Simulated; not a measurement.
Program: an electronic-structure code. Geometries: PBE0-D4/def2-TZVP. ΔE: electronic, gas phase. CCSD(T)/CBS is the MP2 limit (def2-TZVPP, def2-QZVPP) plus CCSD(T) − MP2 in def2-TZVPP, frozen cores. This one scheme is used for every species. Functionals use def2-TZVPP. Each species was taken in one conformer, which may not be the lowest. Close contacts that the SMILES don't draw, and that count in the energies: Cl···Al 2.60 Å in `O[B]([AlH2])CCl`.

`[AlH2][NH][AlH2]` + `OBCCl` → `O[B]([AlH2])CCl` + `[NH2][AlH2]`  (formal exchange of groups at the Al–N bond)

```csv
level,ΔE (kJ/mol)
r2SCAN,128.1
MP2/def2-TZVPP,139.9
```

(1) What does CCSD(T)/CBS give? (An estimate is asked.)

Largest T1 diagnostic among the species: 0.013.

## Answers

(1) The calculation gave: +130.3 kJ/mol. The listed levels differ from it by -2.2, 9.6 kJ/mol.

From PBE to PBE0 (25 % exact exchange), in def2-TZVPP and without D4, ΔE moves by +4.2 kJ/mol. In def2-TZVPP, CCSD(T) changes the Hartree–Fock value by −14.4 kJ/mol (the triples alone add −2.0 kJ/mol) and MP2 changes it by −5.9 kJ/mol.

CCSD(T)/CBS has its own doubt, a few kJ/mol and more with outer-core shells, so smaller differences from it don't rank the levels.

Wall-clock times of runs on species here (6 to 10 atoms): PBE0-D4/def2-TZVPP single point (4 runs), 1.5 to 2.6 s each on 2 to 4 threads; CCSD(T)/def2-QZVPP single point, 77 s on 2 threads. They ran on various Arm Neoverse and Intel Xeon processors (where recorded). Some hosts were shared, so the times are rough. The program was a development build.
